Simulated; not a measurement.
Reactions of `BO`.

Program: an electronic-structure code. Geometries: PBE0-D4/def2-TZVP. ΔE: electronic, gas phase. CCSD(T)/CBS is the MP2 limit (def2-TZVPP, def2-QZVPP) plus CCSD(T) − MP2 in def2-TZVPP, frozen cores. Small cases extrapolate CCSD(T) itself. Functionals use def2-TZVPP. Open shells (•) are unrestricted, without spin–orbit coupling. Elements past krypton have def2 core potentials. For Sb, Se, Te outer-core shells are correlated without core-valence functions, which leaves a few kJ/mol of doubt a bond. Scalar relativity is left out up to krypton. Each species was taken in one conformer, which may not be the lowest.

| reaction | MP2/CBS(def2) (kJ/mol) | PBE-D4 (kJ/mol) | PBE0-D4 (kJ/mol) | CCSD(T)/CBS(def2) (kJ/mol) |
| --- | --- | --- | --- | --- |
| `BO` + `BNCC` → `BN(B)CC` + H₂O | 35 | 51 | 46 | 39 |
| `BO` + `C[O][AlH][NH2]` → `B[NH][AlH][O]C` + H₂O | 15 | 12 | 13 | 15 |
| `BO` + `[SiH3]`• → `[BH]O`• + SiH₄ | 55 | 56 | 56 | 55 |
| `BO` + `[SbH2][TeH]` → `[BH2][SbH][TeH]` + H₂O | 117 | 128 | 127 | 121 |
| `BO` + `[SiH3][SiH2][SeH]` → `B[Se][SiH2][SiH3]` + H₂O | 44 | 50 | 51 | 48 |
| `BO` + `F[C](F)F`• → `[BH]O`• + trifluoromethane | -22 | -10 | -13 | -17 |
| `BO` + `F[C](F)F`• → `B[O]`• + trifluoromethane | 25 | -32 | -21 | -14 |
| `BO` + `NC[SiH3]` → `B[SiH2]CN` + H₂O | 170 | 163 | 163 | 165 |
| `BO` + `F[SiH2]BC[SiH3]` → `BCB[SiH2]F` + silanol | 53 | 65 | 61 | 54 |

Largest T1 diagnostic: 0.040, for `B[O]`•, so its coupled-cluster energy is less sure.

Extrapolated directly: `BO` + `[SiH3]`• → `[BH]O`• + SiH₄.

Wall-clock times of runs on species here (3 to 14 atoms): PBE-D4/def2-TZVPP single point (21 runs), 0.25 to 7 s each; PBE0-D4/def2-TZVP vibrational analysis (18 runs), 0.8 s to 3.7 min each. They ran on 2 to 4 threads of various AMD EPYC, Arm Neoverse and Intel Xeon processors (where recorded). Some hosts were shared, so the times are rough. The program was a development build.
